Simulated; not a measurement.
A set of 12 reactions (substitution), with CCSD(T)/CBS values in kJ/mol:

| reaction | ΔE |
| --- | --- |
| `C/N=C(\O)OC` + `N=CO` → `COC=N` + `COC(=N)O` | 11.1 |
| `C#[C][SnH]([C]#C)[C]#C` + `CC=N` → `C#C/N=C\C` + `C#[C][SnH2][C]#C` | 63.6 |
| `CN[SiH](Cl)Cl` + `O[SiH2]S[SiH3]` → `CO[SiH2]S[SiH3]` + `N[SiH](Cl)Cl` | 17.7 |
| `S/C=[CH]\[InH2]` + NH₃ → `N/C=[CH]\[InH2]` + H₂S | -0.6 |
| `C/C=C(\C)[SiH3]` + `C[O][GeH2][OH]` → `C[O][GeH2][O]C` + `C=C(C)[SiH3]` | 56.0 |
| `C/N=C(\O)OC` + `C=N` → `C=N/C(O)=N\C` + CH₃OH | 1.1 |
| `C[SiH2]CS` + `N[Si](Cl)(Cl)Cl` → `CN[Si](Cl)(Cl)Cl` + `[SiH3]CS` | 80.7 |
| `OC1[SiH2][Se]1` + H–F → `FC1[SiH2][Se]1` + H₂O | 13.7 |
| `CO[SiH](C)S` + `[OH][SnH2][SeH]` → `C[O][SnH2][SeH]` + `CO[SiH2]S` | 115.6 |
| `N[C@@H](F)[Si@@H](F)Cl` + H₂S → `NC(F)S` + `F[SiH2]Cl` | 39.6 |
| `FC(F)C(F)F` + CH₃OH → `COC(F)F` + `FCF` | -12.2 |
| `NC(=O)C[SeH]` + H₂S → `O=C(S)C[SeH]` + NH₃ | 39.8 |

Program: an electronic-structure code. Geometries: PBE0-D4/def2-TZVP. ΔE: electronic, gas phase. CCSD(T)/CBS is the MP2 limit (def2-TZVPP, def2-QZVPP) plus CCSD(T) − MP2 in def2-TZVPP, frozen cores. This one scheme is used for every species. Double bonds are as drawn, so ΔE can hold a change between cis and trans. Functionals use def2-TZVPP. B3LYP here is the variant with VWN-RPA as its local correlation; programs differ in this. Elements past krypton have def2 core potentials. For Ge, In, Se, Sn outer-core shells are correlated without core-valence functions, which leaves a few kJ/mol of doubt a bond. Scalar relativity is left out up to krypton. Each species was taken in one conformer, which may not be the lowest.

**Question.** Give the mean, mean absolute and largest difference (level minus CCSD(T)/CBS, kJ/mol) for: PBE-D4, PBE0-D4, B3LYP-D4, ωB97M-V, PBE0, B3LYP, HF/def2-TZVPP, MP2/def2-TZVPP, CCSD/def2-TZVPP, CCSD(T)/def2-TZVPP, HF/def2-QZVPP, MP2/def2-QZVPP, SCS-MP2/def2-QZVPP, MP2/CBS(def2). (Best estimate.)

**Answer.** The calculation gave: 
```csv
level,mean,mean absolute,largest
PBE-D4,-4.6,5.3,-40.1
PBE0-D4,-2.6,5.1,-31.5
B3LYP-D4,-5.1,6.1,-27.9
ωB97M-V,-1.2,4.4,-12.7
PBE0,-3.1,5.8,-31.8
B3LYP,-5.9,7.3,-28.3
HF/def2-TZVPP,-5.2,10.1,22.3
MP2/def2-TZVPP,1.1,2.3,5.2
CCSD/def2-TZVPP,-0.7,3.0,7.4
CCSD(T)/def2-TZVPP,-0.9,2.0,-3.9
HF/def2-QZVPP,-5.4,10.2,21.3
MP2/def2-QZVPP,1.5,2.7,5.7
SCS-MP2/def2-QZVPP,-0.6,1.5,3.6
MP2/CBS(def2),2.0,3.2,7.0
```

The largest T1 diagnostic in the set is 0.014, for `C=N/C(O)=N\C` (customary mark 0.02).

CCSD(T)/CBS is a level of theory with its own doubt, and the functionals carry their triple-zeta basis error, so these figures describe this set and don't rank the functionals.

Wall times of runs on species here (2 to 15 atoms): PBE-D4/def2-TZVPP single point (43 runs), 0.2 to 9 s each on 2 to 8 threads, plus one NVIDIA H100 GPU for one of the runs; B97M-V/def2-TZVPP single point (39 runs), 0.45 to 22 s each on 2 to 8 threads; MP2/def2-QZVPP single point (33 runs), 6.5 to 71 s each on 2 to 8 threads, plus one NVIDIA H100 GPU for 2 of the runs; PBE0-D4/def2-TZVP vibrational analysis (39 runs), 0.8 s to 7.6 min each on 2 to 8 threads, plus one NVIDIA H100 GPU for 2 of the runs. They ran on various AMD EPYC, Arm Neoverse and Intel Xeon processors (where recorded). Some hosts and some GPUs were shared, and the program was a development build.
